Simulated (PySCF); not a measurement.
AlCl2 (SMILES [Cl][Al][Cl]), doublet, at a GFN2-xTB geometry (such geometries of metal compounds can be far from the true shape) (the spin is typed, not shown lowest).

The PySCF input:
```python
from pyscf import gto, scf, mp

mol = gto.M(
    atom='''
Al    0.427907   -0.015748    0.469964
Cl    1.190069    0.331443   -1.401327
Cl   -1.517292   -0.319400    1.041943
''',
    basis='def2-svp',
    charge=0,
    spin=1,
    verbose=4,
)

mf = scf.UHF(mol)
mf.kernel()

pt = mp.MP2(mf, frozen=15)
pt.kernel()
print('E(MP2) = %.10f' % pt.e_tot)
```

Predict the MP2 correlation energy from MP2/def2-SVP (PySCF).

-0.3026 Eh

Estimate the SCF-reference dipole moment that MP2/def2-SVP returns for this input.

0.98 D

These values belong to the state on which the SCF converged, which isn't shown to be the lowest.
